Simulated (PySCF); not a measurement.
How do the members of this family differ from one of them?

PySCF, PBE0/def2-SVPD, density fitting, gas phase; each molecule at its own GFN2-xTB geometry, one conformer. Singlet excitations by full TDDFT with frozen cores and triplets by Tamm–Dancoff TDDFT. 

Torsions of the conformers computed, which needn't be the lowest (atom-mapped SMILES):
- `[CH3:1][S:2][c:3]1[cH:4][cH:5][cH:6][cH:7][n:8]1`: C1–S2–C3–C4 180°
- `[CH3:1][S@@:2](=[O:3])[c:4]1[cH:5][cH:6][cH:7][cH:8][n:9]1`: C1–S2–C4–C5 -116°
- `[SiH3:1][S:2][c:3]1[cH:4][cH:5][cH:6][cH:7][n:8]1`: Si1–S2–C3–C4 180°
- `[CH3:1][C:2](=[O:3])[c:4]1[cH:5][cH:6][cH:7][cH:8][n:9]1`: C1–C2–C4–C5 180°
- `[F:1][CH:2]([F:3])[O:4][c:5]1[cH:6][cH:7][cH:8][cH:9][n:10]1`: F1–C2–O4–C5 122°, C2–O4–C5–C6 179°
- `[CH3:1]/[N:2]=[CH:3]/[c:4]1[cH:5][cH:6][cH:7][cH:8][n:9]1`: N2–C3–C4–C5 -1°
- `[SiH3:1][CH2:2][c:3]1[cH:4][cH:5][cH:6][cH:7][n:8]1`: Si1–C2–C3–C4 -87°
- `[CH3:1][CH2:2][c:3]1[cH:4][cH:5][cH:6][cH:7][n:8]1`: C1–C2–C3–C4 -85°
- `[OH:1][CH2:2][c:3]1[cH:4][cH:5][cH:6][cH:7][n:8]1`: O1–C2–C3–C4 180°, H–O1–C2–C3 0°

Reference: `Fc1ccccn1`, with HOMO energy -7.75 eV, LUMO energy -1.15 eV, lowest singlet excitation 5.31 eV, lowest triplet excitation 4.26 eV, mean polarisability 61.3 au and dipole moment 3.36 D.

Changes against it:

| molecule | Δ HOMO energy (eV) | Δ LUMO energy (eV) | Δ lowest singlet excitation (eV) | Δ lowest triplet excitation (eV) | Δ mean polarisability (au) | Δ dipole moment (D) |
| --- | --- | --- | --- | --- | --- | --- |
| CC(=O)c1ccccn1 | +0.51 | -0.84 | -1.79 | -1.24 | +27.7 | -0.01 |
| FC(F)Oc1ccccn1 | +0.12 | -0.16 | -0.01 | -0.13 | +19.1 | +0.92 |
| C/N=C/c1ccccn1 | +0.47 | -0.41 | -1.13 | -0.83 | +39.2 | -2.36 |
| [SiH3]Cc1ccccn1 | +0.60 | +0.38 | -0.41 | -0.10 | +41.1 | -1.54 |
| CCc1ccccn1 | +0.49 | +0.45 | -0.42 | -0.05 | +25.0 | -1.52 |
| OCc1ccccn1 | +0.39 | +0.09 | -0.06 | -0.09 | +17.5 | +0.53 |

Rows whose labels were lost:

```json
{"row": "P", "Δ HOMO energy (eV)": "+0.91", "Δ LUMO energy (eV)": "-0.24", "Δ lowest singlet excitation (eV)": "-0.96", "Δ lowest triplet excitation (eV)": "-0.33", "Δ mean polarisability (au)": "+38.4", "Δ dipole moment (D)": "+0.45"}
{"row": "Q", "Δ HOMO energy (eV)": "+1.47", "Δ LUMO energy (eV)": "+0.31", "Δ lowest singlet excitation (eV)": "-0.82", "Δ lowest triplet excitation (eV)": "-0.49", "Δ mean polarisability (au)": "+37.0", "Δ dipole moment (D)": "-2.07"}
{"row": "R", "Δ HOMO energy (eV)": "+1.08", "Δ LUMO energy (eV)": "-0.24", "Δ lowest singlet excitation (eV)": "-0.99", "Δ lowest triplet excitation (eV)": "-0.67", "Δ mean polarisability (au)": "+50.9", "Δ dipole moment (D)": "+0.56"}
```

**Question.** Which row belongs to which of `CSc1ccccn1`, `C[S@@](=O)c1ccccn1` and `[SiH3]Sc1ccccn1`?

**Answer.** P = `C[S@@](=O)c1ccccn1`, Q = `CSc1ccccn1` and R = `[SiH3]Sc1ccccn1`. P and Q are told apart most clearly by the dipole moment (+0.45 against -2.07 D); P and R are told apart most clearly by the mean polarisability (+38.4 against +50.9 au); Q and R are told apart most clearly by the dipole moment (-2.07 against +0.56 D).

**Question.** Fit a straight line for the change of the lowest singlet excitation against that of the lowest triplet excitation over the labelled rows, and test it on P, Q and R.

**Answer.** Over the 6 labelled rows the slope is 1.32 eV/eV, the intercept -0.10 eV, r = 0.96 and the standard error 0.22 eV. P: predicted -0.54, computed -0.96 eV; Q: predicted -0.75, computed -0.82 eV; R: predicted -0.98, computed -0.99 eV. The mean miss is 0.17 eV, against 0.29 eV for guessing the labelled rows' mean: the line carries over to these rows.

Timing: 10 timed runs behind this (TDDFT PBE0/def2-SVPD; inputs of 11 to 17 atoms) needed 22 to 53 s of wall time each (median 47 s), on one thread (processor not recorded).
